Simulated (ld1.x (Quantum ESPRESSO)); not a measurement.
**Pseudopotential generation for calcium (Ca): TM, PBEsol, scalar-relativistic.**

Input for ld1.x (Quantum ESPRESSO) 7.5:

```
&input
   title='Ca', zed=20., rel=1, dft='PBESOL', iswitch=3,
   config='[Ar] 3d1 4s1 4p0',
   nld=3, rlderiv=2.95, eminld=-5.0, emaxld=5.0, deld=0.02
 /
 &inputp
   pseudotype=2, tm=.true., lloc=2,
   nlcc=.false.,
   file_pseudopw='Ca.UPF', file_wfcaegen='ae.wfc', file_wfcncgen='nc.wfc', file_beta='beta', file_chi='chi'
 /
3
3S  1  0   2.00   0.00  1.80  1.80  0.0
3P  2  1   6.00   0.00  1.20  1.20  0.0
3D  3  2   1.00   0.00  2.70  2.70  0.0
 &test
   configts(1)='3s2 3p6 3d1 4s1 4p0'
 /
```

Command:

```bash
ld1.x < Ca.in > Ca.out
```

Resulting log (shortened: banner, matrices, multipoles, cross overlaps and the repeated all-electron block are left out):

```
Program LD1 v.7.5
     --------------------------- All-electron run ----------------------------

     Ca
     scalar relativistic calculation

     atomic number is 20.00
     dft =PBESOL   lsd =0 sic =0 latt =0  beta=0.20 tr2=1.0E-14
     Exchange-correlation= PBESOL
                           (   1   4  10   8   0   0   0)
     mesh =1169 r(mesh) =  99.90979 a.u. xmin = -7.00 dx = 0.01250
     1 Ry =  13.60569312 eV, c = 137.03599908

     n l     nl                  e(Ry)          e(Ha)          e(eV)
     1 0     1S 1( 2.00)      -289.7287      -144.8644     -3941.9603
     2 0     2S 1( 2.00)       -30.2199       -15.1099      -411.1623
     2 1     2P 1( 6.00)       -24.3956       -12.1978      -331.9184
     3 0     3S 1( 2.00)        -3.2824        -1.6412       -44.6595
     3 1     3P 1( 6.00)        -1.8963        -0.9482       -25.8006
     3 2     3D 1( 1.00)        -0.0552        -0.0276        -0.7511
     4 0     4S 1( 1.00)        -0.2428        -0.1214        -3.3039
     4 1     4P 1( 0.00)        -0.0894        -0.0447        -1.2161

     final scf error:  2.4E-15 reached in  27 iterations

     Etot =   -1358.770270 Ry,    -679.385135 Ha,  -18487.011320 eV

     Ekin =    1367.782834 Ry,     683.891417 Ha,   18609.633498 eV
     Encl =   -3232.039862 Ry,   -1616.019931 Ha,  -43974.142517 eV
     Eh   =     575.860082 Ry,     287.930041 Ha,    7834.975560 eV
     Exc  =     -70.373325 Ry,     -35.186662 Ha,    -957.477861 eV

     normalization and overlap integrals

     s(1S/1S) =  1.000000  <r> =   0.0769  <r2> =    0.0080  r(max) =   0.0506
     s(2S/2S) =  1.000000  <r> =   0.3647  <r2> =    0.1575  r(max) =   0.2987
     s(2P/2P) =  1.000000  <r> =   0.3279  <r2> =    0.1331  r(max) =   0.2477
     s(3S/3S) =  1.000000  <r> =   1.1647  <r2> =    1.5686  r(max) =   0.9918
     s(3P/3P) =  1.000000  <r> =   1.2881  <r2> =    1.9651  r(max) =   1.0558
     s(3D/3D) =  1.000004  <r> =   3.3774  <r2> =   17.1894  r(max) =   1.3899
     s(4S/4S) =  1.000000  <r> =   4.2610  <r2> =   20.9275  r(max) =   3.5494
     s(4P/4P) =  1.000000  <r> =   5.9125  <r2> =   40.9434  r(max) =   4.7911

     ------------------------ End of All-electron run ------------------------

     --------------------- Generating NC pseudopotential ---------------------

      Generating local pot.: lloc=2, matching radius rcloc =   2.7000

      Wfc   3S  rcut= 1.785  Using Troullier-Martins method

      Wfc   3P  rcut= 1.196  Using Troullier-Martins method

     ------------------- End of pseudopotential generation -------------------

     Computing logarithmic derivative in   2.96103

       Warning: n=1, l=0 expected 0 nodes, found 1
       Setting wfc to zero for this iteration
       (This warning will only be printed once per wavefunction)

       Warning: n=2, l=1 expected 0 nodes, found 1
       Setting wfc to zero for this iteration
       (This warning will only be printed once per wavefunction)

     Message from routine run_pseudo:
     Warning: convergence not achieved
     Computing logarithmic derivative in   2.96103
     Computing the partial wave expansion
     R is outside the sphere for l=    0 j= 0.00
     R is outside the sphere for l=    1 j= 0.00
       no projector for channel:   2

     ---------------------- Testing the pseudopotential ----------------------

     Ca
     scalar relativistic calculation

     atomic number is 20.00   valence charge is 10.00
     dft =PBESOL   lsd =0 sic =0 latt =0  beta=0.20 tr2=1.0E-14
     mesh =1169 r(mesh) =  99.90979 xmin = -7.00 dx = 0.01250

     n l     nl             e AE (Ry)        e PS (Ry)    De AE-PS (Ry)
     1 0     3S   1( 2.00)       -3.28241       -3.28241        0.00000
     2 1     3P   1( 6.00)       -1.89631       -1.89634        0.00002
     3 2     3D   1( 1.00)       -0.05520       -0.05521        0.00001
     2 0     4S   1( 1.00)       -0.24284       -0.26159        0.01876  !
     3 1     4P   1( 0.00)       -0.08938       -0.08359       -0.00579  !

     eps = 1.8E-13  iter =201

     Etot =   -1358.770270 Ry,    -679.385135 Ha,  -18487.011320 eV
     Etotps =   -73.753771 Ry,     -36.876885 Ha,   -1003.471172 eV

     Ekin =      26.399232 Ry,      13.199616 Ha,     359.179854 eV
     Encl =    -160.549117 Ry,     -80.274559 Ha,   -2184.382023 eV
     Ehrt =      58.530500 Ry,      29.265250 Ha,     796.348027 eV
     Ecxc =      -9.950724 Ry,      -4.975362 Ha,    -135.386501 eV
     Epseu=      11.816338 Ry,       5.908169 Ha,     160.769471 eV

     ---------------------- End of pseudopotential test ----------------------
```

Generation and configuration tests took about 4 s on one core of a shared server CPU.
